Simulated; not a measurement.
`S[SiH2]BCCl` → B• + C• + Cl• + 6 H• + S• + Si•  (atomization)

Gas-phase electronic energies from the program, PBE0-D4/def2-TZVP geometries. CCSD(T)/CBS adds triple-zeta CCSD(T) − MP2 to the extrapolated MP2 energy (def2 sets, frozen cores). This one scheme is used for every species, atoms too. Functionals use def2-TZVPP. B3LYP here is the variant with VWN-RPA as its local correlation; programs differ in this. No spin–orbit coupling; open shells (•) take unrestricted orbitals. Spin–orbit coupling would lower the free atoms: a little for B, C, Cl, S, Si. Each species was taken in one conformer, which may not be the lowest. Close contacts that the SMILES don't draw, and that count in the energies: Cl···B 2.14 Å in `S[SiH2]BCCl`.

Q: What is ΔE at CCSD(T)/CBS? (An estimate is asked.)

A: the program gave: +3589.0 kJ/mol.

Q: What do these levels give: r2SCAN-D4, PBE0-D4, ωB97M-V, PBE, r2SCAN, B3LYP, HF/def2-TZVPP, MP2/def2-TZVPP, CCSD(T)/def2-TZVPP, HF/def2-QZVPP, MP2/CBS(def2), CCSD/CBS(def2)? (Estimate.)

A: Computed: r2SCAN-D4 3623.7, PBE0-D4 3614.6, ωB97M-V 3618.0, PBE 3620.9, r2SCAN 3616.2, B3LYP 3536.9, HF/def2-TZVPP 2669.2, MP2/def2-TZVPP 3536.3, CCSD(T)/def2-TZVPP 3493.3, HF/def2-QZVPP 2672.1, MP2/CBS(def2) 3632.0, CCSD/CBS(def2) 3533.4 kJ/mol.

Largest T1 diagnostic among the species: 0.014.

In def2-TZVPP, CCSD(T) changes the Hartree–Fock value by +824.0 kJ/mol (the triples alone add +55.6 kJ/mol) and MP2 changes it by +867.0 kJ/mol; breaking electron pairs costs correlation energy, which Hartree–Fock lacks. From PBE to PBE0 (25 % exact exchange), in def2-TZVPP and without D4, ΔE moves by −32.6 kJ/mol: exact exchange takes away binding that semilocal exchange gives to molecules.

For atomizations the MP2-based limit and the directly extrapolated one differ by several kJ/mol either way, and by 10 to 25 for some Ge, Se and Sn compounds, so smaller differences from it don't rank the levels.

Wall times of runs on species here (11 atoms): PBE0-D4/def2-TZVPP single point, 4.4 s; r2SCAN-D4/def2-TZVPP single point, 7 s; wB97M-V/def2-TZVPP single point, 16 s; MP2/def2-QZVPP single point, 30 s; PBE0-D4/def2-TZVP relaxation, 45 s; CCSD(T)/def2-TZVPP single point, 3.3 min. They ran on 4 threads of Arm Neoverse V1. The hosts were shared, and the program was a development build.
